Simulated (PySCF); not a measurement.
PbS, singlet, at a GFN2-xTB geometry (such geometries of metal compounds can be far from the true shape) (core potentials on Pb); HF/def2-SVP (PySCF).

Starting point, a job that works:

Here is a job for PySCF.
```python
from pyscf import gto, scf

mol = gto.M(
    atom='''
Pb   -0.000000   -0.000000   -0.376514
S     0.000000    0.000000    1.929635
''',
    basis='def2-svp',
    ecp={'Pb': 'def2-svp'},
    charge=0,
    spin=0,
    verbose=4,
)

mf = scf.RHF(mol)
mf.kernel()
mf.analyze()
```

It converges to -589.26940 Eh.

Edit:
```diff
 mf = scf.RHF(mol)
+mf.max_cycle = 2
 mf.kernel()
```

**Question.** What does the program do after this edit?

**Answer.** max_cycle is too small for the SCF. The run doesn't converge: `SCF not converged.`.

Edit:
```diff
     atom='''
-Pb   -0.000000   -0.000000   -0.376514
-S     0.000000    0.000000    1.929635
+Pbx   -0.00000000   -0.00000000   -0.37651416
+S     0.00000000    0.00000000    1.92963508
 ''',
```

**Question.** What happens when this is run?

**Answer.** The element symbol of atom 1 was typed as Pbx. The program stops before any SCF cycle: `RuntimeError: Unsupported atom symbol PBX`.

Edit:
```diff
     atom='''
-Pb   -0.000000   -0.000000   -0.376514
-S     0.000000    0.000000    1.929635
+Pb   -0.00000000   -0.00000000   -0.37651416
+Pb   -0.00000000   -0.00000000   -0.37651416
+S     0.00000000    0.00000000    1.92963508
 ''',
```

**Question.** What happens when this is run?

**Answer.** The line of atom 1 was pasted twice. The program stops before any SCF cycle: `RuntimeError: Ill geometry`.

Edit:
```diff
     atom='''
-Pb   -0.000000   -0.000000   -0.376514
-S     0.000000    0.000000    1.929635
+Pb   -0.00000000   -0.00000000
+S     0.00000000    0.00000000    1.92963508
 ''',
```

**Question.** Predict the outcome of the edited job.

**Answer.** The z coordinate of atom 1 was lost. The program stops before any SCF cycle: `ValueError: Zmatrix format error at L1 S     0.00000000    0.00000000    1.92963508`.
